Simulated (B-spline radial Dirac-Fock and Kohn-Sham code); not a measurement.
# X-ray scattering factor of No⁴³⁺

System: No⁴³⁺ in the configuration 1s2 2s2 2p6 3s2 3p6 3d10 4s2 4p6 4d10 4f13.

The run's input, task.json:

```json
{"items": [{
  "Z": 102,
  "q": 43,
  "cfg": [[1, 0, 2], [2, 0, 2], [2, 1, 6], [3, 0, 2], [3, 1, 6], [3, 2, 10], [4, 0, 2], [4, 1, 6], [4, 2, 10], [4, 3, 13]],
  "A": 259,
  "rrms": 5.8989,
  "do": ["scatter"],
  "s": [0.0, 0.03, 0.04, 0.05, 0.07, 0.08, 0.11, 0.13, 0.17, 0.21, 0.27, 0.34, 0.43, 0.54, 0.69, 0.87, 1.1, 1.38, 1.75, 2.21, 2.79, 3.53, 4.46],
  "pz": [0, 0.1, 0.2, 0.3, 0.4, 0.5, 0.6, 0.8, 1.0, 1.2, 1.4, 1.6, 1.8, 2.0, 2.5, 3.0, 4.0, 5.0, 7.0, 10.0, 15.0, 20.0, 30.0, 40.0, 60.0, 100.0],
  "hv_scatter": [2000, 5000, 10000, 20000, 30000, 100000, 200000, 1000000]
}]}
```

Run with: `python xray_run.py task.json out`

The computed values come from a B-spline atomic structure program: relativistic Hartree-Fock (Dirac-Fock) wave functions, averaged over the configuration. f₀ is the Fourier transform of the spherical electron density, S the Waller-Hartree incoherent function, and s = sin θ/λ. The electron scattering factor follows from the Mott-Bethe formula f_e = 0.023934 Å⁻¹·(Z − f₀)/s².

```
s (Å⁻¹)      f₀       S   f_e (Å)
      0  59.000   0.000         –
   0.03  58.979   0.015  1144.082
   0.04  58.962   0.026   643.794
   0.05  58.941   0.041   412.233
   0.07  58.884   0.081   210.601
   0.08  58.848   0.106   161.374
   0.11  58.714   0.200    85.621
   0.13  58.601   0.278    61.463
   0.17  58.319   0.473    36.175
   0.21  57.966   0.718    23.898
   0.27  57.304   1.173    14.674
   0.34  56.344   1.830     9.453
   0.43  54.833   2.851     6.105
   0.54  52.622   4.321     4.053
   0.69  49.100   6.606     2.659
   0.87  44.394   9.569     1.822
    1.1  38.191  13.373     1.262
   1.38  31.208  17.673     0.890
   1.75  23.969  22.620     0.610
   2.21  18.340  27.872     0.410
   2.79  14.705  33.504     0.268
   3.53  11.991  39.092     0.173
   4.46   9.133  43.840     0.112
```

f₀ starts at the number of electrons, 59, and has fallen to half at s ≈ 1.47 Å⁻¹. The sum of ⟨r²⟩ over the electrons is 3.223 bohr². For an ion f_e diverges as s goes to zero, because of the net charge.
